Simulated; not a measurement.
A nudged elastic band was laid between two geometries of CH6Si + H2O + H2O (14 atoms, charge 0, multiplicity 1).

Method: UKS B3LYP-D4/def2-SVP.

| Property | Result |
| --- | --- |
| movable images | 5 |
| climbing image | yes |
| spring | 5.0 eV/Å² |
| optimiser | quadratic models (default) |
| start path | through a guess of the saddle point |
| force threshold | 0.05 eV/Å |
| iteration limit | 60 |
| end points | relaxed |

First end point:

```xyz
14
Properties=species:S:1:pos:R:3
Si -0.377 -0.715 -1.200
H 0.490 -1.302 -0.128
H -0.337 -1.695 -2.331
H -1.782 -0.678 -0.701
C 0.256 0.966 -1.747
H -0.167 0.510 1.925
O -0.573 1.202 1.364
H 1.627 -0.772 2.549
O 0.684 -0.993 2.570
H 1.294 0.897 -2.111
H 0.215 1.645 -0.883
H -0.366 1.374 -2.560
H -1.522 1.073 1.493
H 0.556 -1.514 1.761
```

Last end point:

```xyz
14
Properties=species:S:1:pos:R:3
Si -1.186 0.076 -0.732
H 2.214 -2.317 0.055
H -1.005 -1.406 -0.716
H -2.362 0.381 -1.607
C 0.356 0.959 -1.290
H 0.096 0.361 1.745
O -1.522 0.638 0.833
H 1.960 -1.719 0.454
O 0.990 -0.002 1.888
H 1.148 0.805 -0.540
H 0.173 2.041 -1.397
H 0.705 0.565 -2.258
H -2.395 0.442 1.195
H 0.828 -0.824 2.370
```

Task: Which bonds break or form, and what moves?

Result: Bonds broken: Si1–H2, H6–O7, H8–O9. Bonds formed: Si1–O7, H2–H8, H6–O9. CH6Si + H2O + H2O becomes CH6OSi + H2 + H2O.

Task: What energy profile does the band end with?

Result: The forces met the threshold. The highest image is number 2 of 0 to 6, 126.4 kJ/mol above the first end and 172.4 kJ/mol above the last; the last end lies 46.0 kJ/mol below the first. Neighbouring images differ by up to 1.6 eV, so the band resolves the path poorly. A vibrational analysis at the climbing image gives one clearly imaginary mode, 1185i cm⁻¹: a first-order saddle point. The orbitals stay closed-shell, which can raise the energy where a bond breaks towards radicals; this wasn't checked here.

```json
{"image": "0", "path coordinate (Å)": "0.00", "energy (kJ/mol)": "0.0", "Si1–H2 (Å)": "1.50", "H6–O7 (Å)": "0.98", "H8–O9 (Å)": "0.97"}
{"image": "1", "path coordinate (Å)": "1.87", "energy (kJ/mol)": "12.1", "Si1–H2 (Å)": "1.49", "H6–O7 (Å)": "0.98", "H8–O9 (Å)": "0.97"}
{"image": "2", "path coordinate (Å)": "3.74", "energy (kJ/mol)": "126.4", "Si1–H2 (Å)": "1.75", "H6–O7 (Å)": "1.22", "H8–O9 (Å)": "1.10"}
{"image": "3", "path coordinate (Å)": "5.01", "energy (kJ/mol)": "-26.4", "Si1–H2 (Å)": "2.75", "H6–O7 (Å)": "1.78", "H8–O9 (Å)": "2.07"}
{"image": "4", "path coordinate (Å)": "6.29", "energy (kJ/mol)": "-40.4", "Si1–H2 (Å)": "3.57", "H6–O7 (Å)": "1.85", "H8–O9 (Å)": "2.27"}
{"image": "5", "path coordinate (Å)": "7.56", "energy (kJ/mol)": "-44.1", "Si1–H2 (Å)": "4.09", "H6–O7 (Å)": "1.86", "H8–O9 (Å)": "2.29"}
{"image": "6", "path coordinate (Å)": "8.84", "energy (kJ/mol)": "-46.0", "Si1–H2 (Å)": "4.23", "H6–O7 (Å)": "1.88", "H8–O9 (Å)": "2.44"}
```

Task: What is the geometry of the highest image?

Result: 
```xyz
14
Properties=species:S:1:pos:R:3
Si -0.557 -0.235 -0.682
H 0.945 -0.714 0.068
H -0.675 -1.642 -1.181
H -1.987 0.252 -0.971
C 0.411 0.993 -1.750
H -0.115 -0.193 1.922
O -0.951 0.082 1.080
H 1.175 -0.699 1.223
O 0.945 -0.578 2.297
H 1.406 0.611 -2.028
H 0.560 1.926 -1.179
H -0.158 1.249 -2.658
H -1.840 0.432 1.230
H 0.842 -1.485 2.628
```

The band took 28 iterations and of the order of 29 core-minutes.

Run time: 7.6 min on 4 threads of Arm Neoverse N1, with other jobs on the host, peak memory 0.34 GiB.
